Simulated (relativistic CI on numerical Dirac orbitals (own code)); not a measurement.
Slater and spin-orbit integrals, Pa40+

Computed by Dirac-Coulomb-Breit CI, separate exchange-only KLI orbitals for each configuration, model QED, unscaled Slater integrals (own radial code, finite nucleus).

Slater integrals F^k, G^k are unscaled and averaged over j, outside the closed core [Ar] 3d10 4p6 4d10; ζ comes from projecting the Hamiltonian with its Breit term on Σ l·s of the shell.

- 4s²4f⁵: F^2(4f,4f) = 336390, F^4(4f,4f) = 220080, F^6(4f,4f) = 161210, ζ(4f) = 29843 cm⁻¹; <r>(4f) = 0.3144, <r^2>(4f) = 0.1127 (bohr units).
- 4s²4f⁴5s: F^2(4f,4f) = 338890, F^4(4f,4f) = 221810, F^6(4f,4f) = 162510, ζ(4f) = 30354, G^3(4f,5s) = 44149 cm⁻¹; <r>(4f) = 0.3125, <r^2>(4f) = 0.1112, <r>(5s) = 0.5642, <r^2>(5s) = 0.3553 (bohr units).
- 4s²4f⁴5p: F^2(4f,4f) = 339060, F^4(4f,4f) = 221940, F^6(4f,4f) = 162610, ζ(4f) = 30405, F^2(4f,5p) = 136650, G^2(4f,5p) = 38907, G^4(4f,5p) = 37750, ζ(5p) = 487620 cm⁻¹; <r>(4f) = 0.3123, <r^2>(4f) = 0.1111, <r>(5p) = 0.5969, <r^2>(5p) = 0.3995 (bohr units).

Averages of the first 8 configurations, taken without configuration mixing, which lowers the lowest level and can move excited configurations by several eV; other configurations of the list can lie among them:

```tsv
Configuration	Parity	States	Average energy above the lowest level (eV)
4s²4f⁵	odd	2002	47.2
4s²4f⁴5s	even	2002	373.2
4s²4f⁴5p	odd	6006	505.1
4s²4f³5s²	odd	364	714.2
4s²4f³5s5p	even	4368	842.2
4s4f⁶	even	6006	1078.4
4s²4f³5p²	odd	5460	978.0
4s²4f⁴6s	even	2002	928.8
```

The calculation behind this took 1 s on one thread (processor not recorded).
